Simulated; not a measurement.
Reaction (redistribution): `CO[Si](C)(O)Cl` + `O[SiH](O)O[SiH2]F` → `C[Si](O)(F)Cl` + `CO[SiH2]O[SiH](O)O`

Isolated molecules relaxed with PBE0-D4/def2-TZVP; ΔE leaves out vibrations. CBS: MP2 limit from def2 TZ/QZ plus the TZ coupled-cluster correction, frozen cores. Functionals use def2-TZVPP. B3LYP here is the variant with VWN-RPA as its local correlation; programs differ in this. One conformer a species, not always the lowest.

| level | ΔE (kcal/mol) | difference from CCSD(T)/CBS |
| --- | --- | --- |
| PBE-D4 | -1.3 | -0.7 |
| r2SCAN-D4 | -1.2 | -0.6 |
| PBE0-D4 | -1.0 | -0.4 |
| B3LYP-D4 | -0.7 | -0.1 |
| ωB97X-V | -0.9 | -0.3 |
| ωB97M-V | -1.0 | -0.4 |
| B2PLYP | -0.6 | 0.0 |
| PBE | -1.2 | -0.6 |
| r2SCAN | -1.2 | -0.6 |
| PBE0 | -1.0 | -0.4 |
| B3LYP | -0.6 | 0.0 |
| HF/def2-TZVPP | 0.7 | 1.3 |
| MP2/def2-TZVPP | -0.5 | 0.1 |
| SCS-MP2/def2-TZVPP | -0.2 | 0.4 |
| CCSD/def2-TZVPP | -0.5 | 0.1 |
| CCSD(T)/def2-TZVPP | -0.7 | -0.1 |
| HF/def2-QZVPP | 0.8 | 1.4 |
| MP2/def2-QZVPP | -0.3 | 0.3 |
| SCS-MP2/def2-QZVPP | -0.1 | 0.5 |
| HF/CBS(def2) | 0.8 | 1.4 |
| MP2/CBS(def2) | -0.3 | 0.3 |
| CCSD/CBS(def2) | -0.4 | 0.2 |
| CCSD(T)/CBS | -0.6 | 0 |

Largest T1 diagnostic among the species: 0.012.

In def2-TZVPP, CCSD(T) changes the Hartree–Fock value by −1.4 kcal/mol (the triples alone add −0.2 kcal/mol) and MP2 changes it by −1.1 kcal/mol.

CCSD(T)/CBS has its own doubt, a few kJ/mol and more with outer-core shells, so smaller differences from it don't rank the levels.

Wall-clock times of runs on species here (9 to 15 atoms): PBE0-D4/def2-TZVPP single point (4 runs), 1.8 to 8.5 s each on 2 to 4 threads, plus one NVIDIA H100 GPU for 2 of the runs; PBE0-D4/def2-TZVP vibrational analysis (2 runs), 99 s to 1.8 min each on 4 threads. The processor was AMD EPYC 7R13 (where recorded). Some hosts and some GPUs were shared, and the program was a development build.
